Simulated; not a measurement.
A nudged elastic band was laid between two geometries of C₂H₁₀AlNOSi (16 atoms, charge 0, multiplicity 1).

The calculation used RKS BLYP-D4/STO-3G.

```yaml
movable_images: 5
climbing_image: yes
spring: 0.1 eV/Å²
optimiser: quadratic models (default)
start_path: IDPP
force_threshold: 0.05 eV/Å
iteration_limit: 60
end_points: relaxed
```

First end point:

```xyz
16
Properties=species:S:1:pos:R:3
C 0.738 0.809 1.851
N 1.297 0.306 0.515
Si 0.079 -0.755 -0.321
Al 0.977 -1.621 -2.276
C -1.393 0.448 -0.599
O -1.917 0.877 0.746
H 1.345 1.669 2.216
H 0.723 0.034 2.658
H -0.322 1.132 1.658
H 2.160 -0.278 0.762
H -0.460 -1.792 0.578
H 2.352 -2.257 -2.267
H 0.192 -1.575 -3.572
H -1.047 1.335 -1.189
H -2.210 -0.032 -1.202
H -2.536 1.677 0.485
```

Last end point:

```xyz
16
Properties=species:S:1:pos:R:3
C 1.807 0.321 1.614
N 0.607 0.910 0.872
Si -0.391 -0.395 0.062
Al 0.767 -1.822 -1.373
C -1.783 0.561 -0.852
O -2.713 1.150 0.162
H 2.392 1.144 2.083
H 2.521 -0.280 0.988
H 1.435 -0.342 2.426
H 1.047 1.508 0.098
H -1.017 -1.102 1.178
H 1.278 -3.169 -0.901
H 1.070 -1.392 -2.795
H -1.329 1.355 -1.505
H -2.328 -0.129 -1.554
H -3.386 1.659 -0.458
```

Problem. What changes between the two ends?

Solution. No bond is made or broken. The dihedral C1–N2–Si3–Al4 goes from -176 to -54°.

Problem. What energy profile does the band end with?

Solution. The forces met the threshold. The highest image is number 3 of 0 to 6, 5.5 kcal/mol above the first end and 1.2 kcal/mol above the last; the last end lies 4.2 kcal/mol above the first. Another band between the same ends (5 images) ends at a top of the same energy, where a vibrational analysis finds 2 clearly imaginary modes. Limits of this set-up: minimal basis.

```json
{"image": "0", "path coordinate (Å)": "0.00", "energy (kcal/mol)": "0.0", "dihedral C1–N2–Si3–Al4 (°)": "-176"}
{"image": "1", "path coordinate (Å)": "1.19", "energy (kcal/mol)": "2.1", "dihedral C1–N2–Si3–Al4 (°)": "-155"}
{"image": "2", "path coordinate (Å)": "2.40", "energy (kcal/mol)": "4.6", "dihedral C1–N2–Si3–Al4 (°)": "-133"}
{"image": "3", "path coordinate (Å)": "3.61", "energy (kcal/mol)": "5.5", "dihedral C1–N2–Si3–Al4 (°)": "-108"}
{"image": "4", "path coordinate (Å)": "4.48", "energy (kcal/mol)": "5.1", "dihedral C1–N2–Si3–Al4 (°)": "-89"}
{"image": "5", "path coordinate (Å)": "5.36", "energy (kcal/mol)": "4.5", "dihedral C1–N2–Si3–Al4 (°)": "-71"}
{"image": "6", "path coordinate (Å)": "6.25", "energy (kcal/mol)": "4.2", "dihedral C1–N2–Si3–Al4 (°)": "-54"}
```

Problem. What is the geometry of the highest image?

Solution. 
```xyz
16
Properties=species:S:1:pos:R:3:forces:R:3
C 1.251 0.567 2.036 0.01 0.00 0.00
N 0.936 0.813 0.564 -0.01 0.00 0.00
Si -0.168 -0.455 -0.164 0.00 -0.01 0.01
Al 0.891 -1.900 -1.646 0.00 0.01 0.00
C -1.591 0.528 -1.006 0.01 0.00 -0.02
O -2.465 1.107 0.062 0.00 0.00 0.00
H 1.923 1.374 2.407 0.00 0.01 0.00
H 1.745 -0.414 2.268 0.00 0.00 0.00
H 0.304 0.611 2.617 0.00 0.00 -0.01
H 1.889 0.771 0.078 -0.01 0.00 0.01
H -0.797 -1.146 0.961 0.00 0.01 0.01
H 1.717 -3.059 -1.125 0.00 0.00 0.00
H 0.823 -1.662 -3.141 0.00 -0.01 0.00
H -1.158 1.329 -1.664 -0.01 0.00 0.01
H -2.177 -0.146 -1.691 0.00 0.00 0.00
H -3.146 1.658 -0.513 0.00 0.00 0.00
```

The run took 2.6 min on 1 thread of Arm Neoverse V1 (shared host), peak memory 0.11 GiB.
